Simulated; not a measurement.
F3Y, triplet, at a GFN2-xTB geometry (such geometries of metal compounds can be far from the true shape) (an excited state: the ground state of YF3 is a closed-shell singlet) (core potentials on Y).

Here is a job for the program.
Input:
```yaml
crystal:
  periodic: [false, false, false]
  atoms:
    - {symbol: Y, position_ang: [0.02418329, -0.04764257, -0.10967719]}
    - {symbol: F, position_ang: [-1.64677441, -0.92126162, 0.23309831]}
    - {symbol: F, position_ang: [-0.02509880, 1.80595032, -0.59400106]}
    - {symbol: F, position_ang: [1.56707893, -0.67823755, 0.83617056]}
basis:
  gaussian:
    orbitals: def2-SV_P_.json
hamiltonian:
  xc: pbe0
magnetization: {spin_polarized: true, initial_magnetization: 2}
```
The basis file holds def2-SV(P) in the JSON format of the Basis Set Exchange.

Task: Estimate the <S^2> that PBE0/def2-SV(P) run with an electronic-structure code returns for this input.

Result: 2.008

Task: Estimate the number of basis functions that PBE0/def2-SV(P) returns for this input.

Result: 66

Task: Give the total energy at the level PBE0/def2-SV(P).

Result: -337.3035 Eh

Task: Roughly what does it cost on one core?

Result: roughly 21 core-seconds.
